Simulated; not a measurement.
Results of a calculation; reference values are marked as such.
Species: Cf+. Configuration: [Rn] 5f11 (not the ground configuration).

Code: a radial shooting solver on a logarithmic mesh with Libxc functionals. Model: non-relativistic Kohn-Sham, PBE, spin-polarised, spherical densities, point nucleus; open shells are filled with parallel spins first (spin-orbit coupling, left out, can overturn this in heavy ions); relativity is left out, which matters for an element this heavy.

Energy parts (hartree):
total: -29822.1606
kinetic: 29816.4946
electron-nucleus: -70776.3710
Hartree: 11621.3872
exchange-correlation: -483.6713

Orbitals (lengths in bohr, moments of r in powers of bohr; <r^-3> diverges for s and p1/2; r(max) is where P^2 peaks; r(90%) holds 90 % of the orbital's charge):
orbital  occ.  eigenvalue (hartree)      <r^2>  <r^-3>   r(max)  r(90%)
1s up       1             -4209.361  0.0003177       -  0.01024  0.0274
1s down     1             -4209.361  0.0003177       -  0.01024  0.0274
2s up       1             -739.2917   0.004855       -  0.05532  0.0985
2s down     1             -739.2902   0.004855       -  0.05532  0.0985
2p up       3             -716.8312   0.003558   34280  0.04278  0.0874
2p down     3             -716.8304   0.003558   34280  0.04278  0.0874
3s up       1             -189.9562    0.02897       -   0.1489   0.232
3s down     1             -189.9369    0.02897       -   0.1489   0.232
3p up       3             -178.8118    0.02634    7868   0.1393   0.224
3p down     3             -178.7940    0.02634    7869   0.1393   0.224
3d up       5             -157.9882    0.01980    1442   0.1083   0.201
3d down     5             -157.9752    0.01980    1442   0.1083   0.201
4s up       1             -49.26797     0.1273       -   0.3221   0.478
4s down     1             -49.26088     0.1273       -   0.3221   0.478
4p up       3             -44.00487     0.1269    2096   0.3182   0.481
4p down     3             -43.99726     0.1269    2096   0.3182   0.481
4d up       5             -34.15966     0.1239   356.0   0.3048   0.483
4d down     5             -34.15045     0.1239   356.0   0.3048   0.483
4f up       7             -20.42231     0.1122   95.03   0.2553   0.476
4f down     7             -20.40757     0.1121   95.02   0.2553   0.476
5s up       1             -10.61312     0.5221       -   0.6516   0.962
5s down     1             -10.55185     0.5212       -   0.6511   0.961
5p up       3              -8.49522     0.5642   524.3   0.6682    1.01
5p down     3              -8.43168     0.5631   526.0   0.6676    1.01
5d up       5              -4.75069     0.6873   75.22   0.7086    1.13
5d down     5              -4.68309     0.6864   75.50   0.7078    1.13
5f up       7              -0.42156      1.568   10.51   0.8403    1.81
5f down     4              -0.35844      1.650   10.33   0.8398    1.86
6s up       1              -1.41255      2.826       -    1.418    2.28
6s down     1              -1.37167      2.876       -    1.426    2.30
6p up       3              -0.86101      3.764   68.97    1.569    2.67
6p down     3              -0.83002      3.862   66.31    1.582    2.70

The highest occupied level is 5f down at -9.754 eV. Summed over all electrons, <r^2> = 61.72 bohr^2, which gives a Langevin (diamagnetic) susceptibility term of -48.9 x 10^-6 cm^3/mol. The spin density at the nucleus is 0.108 e/bohr^3 (1s 0.001, 2s -0.215, 3s -0.488, 4s 0.017, 5s -1.773, 6s 2.566). The electron density at the nucleus is 6.808e+05 e/bohr^3. The density falls to 0.001 e/bohr^3 at r = 3.81 bohr.

The run behind this took 0.59 s (wall time) on one thread (processor not recorded).
